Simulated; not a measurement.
The rubidium ion Rb2+, 35 electrons, occupied as [Ar] 3d9 4s2 4p5 5p1 (not the ground configuration).

All-electron calculation, scalar-relativistic Kohn-Sham, PBE, spin-unpolarised, spherical densities, finite nucleus; Fermi nuclear charge, rms radius 4.2036 fm. Program: a radial shooting solver on a logarithmic mesh with Libxc functionals.

Energy parts (eV):
total: -80965.701
kinetic: 82928.578
electron-nucleus: -193773.042
Hartree: 32571.151
exchange-correlation: -2692.388

Orbitals (lengths in bohr, moments of r in powers of bohr; r(90%) holds 90 % of the orbital's charge):
[
 {"orbital": "1s", "occ.": "2", "eigenvalue (eV)": "-15080.98", "<r>": "0.04030", "r(90%)": "0.0721"},
 {"orbital": "2s", "occ.": "2", "eigenvalue (eV)": "-2057.191", "<r>": "0.1778", "r(90%)": "0.275"},
 {"orbital": "2p", "occ.": "6", "eigenvalue (eV)": "-1829.174", "<r>": "0.1551", "r(90%)": "0.253"},
 {"orbital": "3s", "occ.": "2", "eigenvalue (eV)": "-341.1317", "<r>": "0.5061", "r(90%)": "0.750"},
 {"orbital": "3p", "occ.": "6", "eigenvalue (eV)": "-267.8103", "<r>": "0.5125", "r(90%)": "0.778"},
 {"orbital": "3d", "occ.": "9", "eigenvalue (eV)": "-147.0326", "<r>": "0.5107", "r(90%)": "0.826"},
 {"orbital": "4s", "occ.": "2", "eigenvalue (eV)": "-60.1412", "<r>": "1.355", "r(90%)": "1.97"},
 {"orbital": "4p", "occ.": "5", "eigenvalue (eV)": "-42.1498", "<r>": "1.525", "r(90%)": "2.26"},
 {"orbital": "4d", "occ.": "0", "eigenvalue (eV)": "-17.8744", "<r>": "2.189", "r(90%)": "3.41"},
 {"orbital": "5s", "occ.": "0", "eigenvalue (eV)": "-16.2157", "<r>": "3.411", "r(90%)": "4.88"},
 {"orbital": "5p", "occ.": "1", "eigenvalue (eV)": "-12.2929", "<r>": "4.008", "r(90%)": "5.73"}
]

The highest occupied level is 5p at -12.293 eV. The configuration is held as typed, so some empty levels lie below it. The electron density at the nucleus is 5.583e+04 e/bohr^3 (large components only). Summed over all electrons, <r^2> = 40.94 bohr^2, which gives a Langevin (diamagnetic) susceptibility term of -32.4 x 10^-6 cm^3/mol. The density falls to 0.001 e/bohr^3 at r = 4.58 bohr.

Timing: the run behind this took 0.12 s of wall time on one thread (processor not recorded).
